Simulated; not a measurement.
Results of a calculation; reference values are marked as such.
Spin polarisation of the 5f12 shell in the fermium ion Fm+. Start: [Rn] 5f(up 6, down 6) 7s(up 0.5, down 0.5); electrons of 5f are moved from spin down to spin up, other shells keep equal spins. Code: a radial shooting solver on a logarithmic mesh with Libxc functionals. Model: non-relativistic Kohn-Sham, r2SCAN, spin-polarised, spherical densities, point nucleus; meta-GGA in the generalised Kohn-Sham scheme.

moment (Bohr magnetons)	E - E(0) (eV)	e(5f up) (eV)	e(5f down) (eV)	7s down minus up (eV)	6p down minus up (eV)	6s down minus up (eV)
0	0.000	-20.254	-20.254	0.000	0.000	0.000
0.5	-0.053	-20.462	-20.041	0.023	0.154	0.216
1	-0.211	-20.666	-19.822	0.045	0.308	0.432
1.5	-0.475	-20.865	-19.599	0.068	0.462	0.648
2	-0.844	-21.058	-19.370	0.091	0.616	0.865

At moment 2 the spin-polarisation energy is -0.844 eV and the 5f exchange splitting 1.688 eV, that is 0.844 eV per Bohr magneton; E = -I m^2/4 would give I = 0.844 eV.

Run times: 5 timed runs behind this needed 0.21 to 0.22 s of wall time each (median 0.22 s), on one thread (processor not recorded).
